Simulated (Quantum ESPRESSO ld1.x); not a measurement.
Results of a calculation; reference values are marked as such.
All-electron atom: the francium ion Fr29+ in [Kr] 4d10 4f12.

Level of theory: non-relativistic Kohn-Sham, LDA (Slater exchange, VWN5 correlation), spin-unpolarised, spherical densities, point nucleus; relativity is left out, which matters for an element this heavy (ld1.x of Quantum ESPRESSO 7.5).

Energy parts (hartree):
total: -22088.7170
kinetic: 22083.3664
electron-nucleus: -50614.9377
Hartree: 6798.5177
exchange-correlation: -355.6634

Orbitals (lengths in bohr, moments of r in powers of bohr):
orbital  occ.  eigenvalue (hartree)       <r^4>
1s          2            -3314.9512   4.115e-07
2s          2             -593.0010  0.00006494
2p          6             -573.7682  0.00004036
3s          2             -168.5274    0.002114
3p          6             -159.2324    0.001843
3d         10             -141.8484    0.001189
4s          2              -61.8656     0.03952
4p          6              -57.6469     0.04050
4d         10              -49.8215     0.04152
4f         12              -39.1413     0.03954

The highest occupied level is 4f at -1065.1 eV. Virial ratio -V/T = 2.00024. Summed over all electrons, <r^2> = 5.431 bohr^2, which gives a Langevin (diamagnetic) susceptibility term of -4.3 x 10^-6 cm^3/mol. For comparison, the ionisation energy in NIST's Atomic Spectra Database is 1040 eV (theoretical). In exact Kohn-Sham theory the highest level is minus the ionisation energy, but local and semilocal functionals leave it too shallow, through self-interaction and a potential that decays too fast; potentials with the right tail come closer.

Beside tabulated values, note that spin-unpolarised runs miss the spin-polarisation part of the exchange energy of open shells.

Run time: the run behind this took 0.7 s on one thread (processor not recorded).
